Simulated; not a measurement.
Sr+, configuration [Ar] 3d10 4s1 4p6 5s1 4d1 (not the ground configuration). Calculated with a radial shooting solver on a logarithmic mesh with Libxc functionals: scalar-relativistic Kohn-Sham, PBE, spin-polarised, spherical densities, point nucleus; open shells are filled with parallel spins first (spin-orbit coupling, left out, can overturn this in heavy ions).

Radial electron density D(r) = 4 pi r^2 rho(r):

```
   r/bohr * D(r) (the largest magnitude, 56.7, reaches the edge; | marks zero)
 0.001763 | *
 0.002352 |  *
 0.003137 |   *
 0.004184 |      *
  0.00558 |          *
 0.007442 |               *
 0.009926 |                       *
  0.01335 |                               *
   0.0178 |                                       *
  0.02374 |                                            *
  0.03166 |                                            *
  0.04223 |                                        *
  0.05633 |                                     *
  0.07513 |                                          *
   0.1002 |                                                    *
   0.1336 |                                                      *
   0.1782 |                                           *
   0.2377 |                                *
   0.3171 |                                   *
   0.4229 |                                       *
   0.5641 |                           *
   0.7523 |            *
    1.003 |      *
    1.349 |     *
    1.799 |   *
      2.4 | *
    3.201 |*
    4.269 *
    5.694 *
    7.595 *
    10.13 *
```

D(r) has 3 maxima, at r = 0.0274, 0.122, 0.397 bohr, and minima at 0.0563, 0.253 bohr, inside which lie 2.06, 11.06 electrons.

Run time: the calculation behind this needed 0.2 s of wall time on one thread (processor not recorded).
